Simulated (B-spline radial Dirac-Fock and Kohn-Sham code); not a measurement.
**Binding energies of Ra³⁺ at several levels of theory**

System: the Ra³⁺ ion, configuration [Xe] 4f14 5d10 6s2 6p5.

The density-functional columns are spherical, spin-unpolarised Dirac-Kohn-Sham results without Breit or QED terms: −ε is minus the orbital energy of the initial state and ΔSCF the difference of two total energies. The reference in the last column comes from ΔSCF Dirac-Fock with Breit, self-energy and vacuum polarisation, finite nucleus, configuration average. All numbers are from a radial atomic solver, in eV; a selection of levels is shown. The Kohn-Sham columns are given as differences from the reference. For the 1s level of heavy atoms much of the gap between ΔSCF and the reference is the Breit and QED part, -629.9 eV here; for other levels the error of the functional can be larger.

```
     level  PBE −ε − DF  PBE ΔSCF − DF  LDA −ε − DF  LDA ΔSCF − DF  Dirac-Fock
    K (1s)        -18.0         +702.7        -95.9         +622.2    103943.0
   L1 (2s)       -171.3          -33.6       -183.6          -45.6     19272.5
L2 (2p1/2)       -111.5          +68.1       -117.5          +62.2     18517.8
L3 (2p3/2)       -147.0           -3.7       -149.8           -6.3     15478.4
   M1 (3s)       -107.5          -64.6       -110.7          -67.7      4863.3
M2 (3p1/2)        -86.6          -40.2        -88.0          -41.5      4523.9
M3 (3p3/2)        -88.2          -47.7        -88.7          -48.0      3825.5
M4 (3d3/2)        -64.8          -16.1        -64.6          -15.8      3284.2
M5 (3d5/2)        -67.3          -20.6        -67.0          -20.3      3141.6
   N1 (4s)        -64.1          -43.7        -65.7          -45.3      1249.1
N2 (4p1/2)        -55.0          -34.6        -55.8          -35.3      1098.0
N3 (4p3/2)        -53.9          -35.0        -54.8          -35.8       918.7
N4 (4d3/2)        -40.4          -21.5        -40.5          -21.6       675.1
N5 (4d5/2)        -40.2          -21.7        -40.4          -21.9       641.9
N6 (4f5/2)        -20.2           -1.4        -19.8           -1.0       320.8
N7 (4f7/2)        -20.5           -1.9        -20.1           -1.5       312.8
   O1 (5s)        -25.2          -13.9        -25.0          -13.7       290.8
O2 (5p1/2)        -19.8           -8.9        -19.5           -8.6       232.5
O4 (5d3/2)         -9.2            0.0         -9.0           +0.2       105.7
O5 (5d5/2)         -9.1           -0.1         -9.0            0.0       100.1
   P1 (6s)         -7.4           -1.1         -7.0           -0.7       65.46
 P2,3 (6p)         -4.5           +1.0         -4.2           +1.3       43.88
```

Values without a named source are computed, but for edge energies of neutral atoms, which are taken from tables.

Time and hardware: one of the runs behind this needed 15 s (wall time) on one thread of Intel Xeon Platinum 8559C (Emerald Rapids). The host was shared, so the time is rough.
